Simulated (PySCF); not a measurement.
C5H6Si, SMILES C#C[SiH2]C#CC. Heavy atoms are numbered as in [CH:1]#[C:2][SiH2:3][C:4]#[C:5][CH3:6]. Hydrogens are named by the atom that carries them.

Geometry optimised at B3LYP-D3(BJ)/def2-SVP. The structure was generated by enumeration, and PubChem lists no compound with its InChIKey, so it may never have been made.

Method: PySCF with r2SCAN/def2-TZVP.

Atomic charges (e), one atom of each kind:

```json
[
 {"atom": "C1 (CH)", "Löwdin": "-0.09", "meta-Löwdin": "-0.15", "IAO": "-0.19"},
 {"atom": "C2", "Löwdin": "-0.21", "meta-Löwdin": "-0.29", "IAO": "-0.34"},
 {"atom": "Si3 (SiH2)", "Löwdin": "0.32", "meta-Löwdin": "0.68", "IAO": "0.84"},
 {"atom": "C4", "Löwdin": "-0.19", "meta-Löwdin": "-0.35", "IAO": "-0.40"},
 {"atom": "C5", "Löwdin": "-0.10", "meta-Löwdin": "0.02", "IAO": "0.02"},
 {"atom": "C6 (CH3)", "Löwdin": "-0.28", "meta-Löwdin": "-0.34", "IAO": "-0.44"},
 {"atom": "H on C1", "Löwdin": "0.13", "meta-Löwdin": "0.18", "IAO": "0.21"},
 {"atom": "H on Si3", "Löwdin": "-0.02", "meta-Löwdin": "-0.09", "IAO": "-0.12"},
 {"atom": "H on C6", "Löwdin": "0.15", "meta-Löwdin": "0.15", "IAO": "0.18"}
]
```

Task: Give the Mayer and Wiberg (Löwdin basis) orders of the bonds. (Estimate from the structure and the level; the computed values follow.)

Result: 
| bond | Mayer | Wiberg |
|---|---|---|
| C1–C2 | 2.73 | 3.00 |
| C2–Si3 | 1.01 | 1.16 |
| Si3–C4 | 0.98 | 1.19 |
| C4–C5 | 2.68 | 2.76 |
| C5–C6 | 1.08 | 1.40 |
